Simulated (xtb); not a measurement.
Species: [Fe(NH3)4]2+ (charge 2, multiplicity 1).

Problem. Give a relaxed geometry from GFN2-xTB run with xtb.

Solution. One answer among several that fit: the end point of this relaxation (other conformers can exist).
Z-matrix (Å, degrees):
```
Fe
N 1 2.0457
H 2 1.0194 1 120.84
H 2 1.0219 3 105.14 1 -125.41
H 2 1.0224 3 105.01 4 -110.62
N 1 2.0458 2 173.25 3 175.08
H 6 1.0193 1 120.92 2 174.23
H 6 1.0223 7 105.10 1 -125.46
H 6 1.0225 7 104.99 8 -110.57
N 1 2.0733 2 92.40 3 -51.46
H 10 1.0209 1 116.13 2 145.45
H 10 1.0209 11 104.93 1 129.07
H 10 1.0239 11 105.25 12 110.73
N 1 2.0735 2 92.25 3 41.76
H 14 1.0209 1 116.11 2 -38.82
H 14 1.0210 15 104.95 1 129.07
H 14 1.0239 15 105.25 16 110.74
```
